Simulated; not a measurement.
All-electron atom: the thulium ion Tm+ in [Xe] 4f14 (not the ground configuration).

Calculated with a radial shooting solver on a logarithmic mesh with Libxc functionals: scalar-relativistic Kohn-Sham, PBE, spin-polarised, spherical densities, finite nucleus; Fermi nuclear charge, rms radius 5.2256 fm.

Energy parts (hartree):
| part | energy |
|---|---|
| total | -13565.6966 |
| kinetic | 14741.5592 |
| electron-nucleus | -33338.9641 |
| Hartree | 5317.0248 |
| exchange-correlation | -285.3165 |

Orbitals (lengths in bohr, moments of r in powers of bohr; <r^-3> diverges for s and p1/2; r(max) is where P^2 peaks):
| orbital | occ. | eigenvalue (hartree) | r(max) | <r^-3> | <r> |
|---|---|---|---|---|---|
| 1s | 2 | -2178.350 | 0.01261 | - | 0.02001 |
| 2s | 2 | -367.5399 | 0.07189 | - | 0.08488 |
| 2p | 6 | -324.5604 | 0.05854 | 15130 | 0.07541 |
| 3s | 2 | -82.58980 | 0.2032 | - | 0.2210 |
| 3p | 6 | -69.57026 | 0.2002 | 3281 | 0.2203 |
| 3d | 10 | -53.48696 | 0.1633 | 433.3 | 0.1998 |
| 4s | 2 | -16.26084 | 0.4644 | - | 0.4981 |
| 4p | 6 | -11.98469 | 0.4857 | 740.6 | 0.5288 |
| 4d | 10 | -6.30372 | 0.5014 | 82.10 | 0.5726 |
| 5s | 2 | -2.02791 | 1.098 | - | 1.244 |
| 5p | 6 | -1.07945 | 1.269 | 84.89 | 1.505 |
| 4f | 14 | -0.13582 | 0.4982 | 10.74 | 0.8979 |

The highest occupied level is 4f at -3.696 eV. Summed over all electrons, <r^2> = 44.49 bohr^2, which gives a Langevin (diamagnetic) susceptibility term of -35.2 x 10^-6 cm^3/mol.

Run time: the calculation behind this took 0.63 s (wall time) on one thread (processor not recorded).
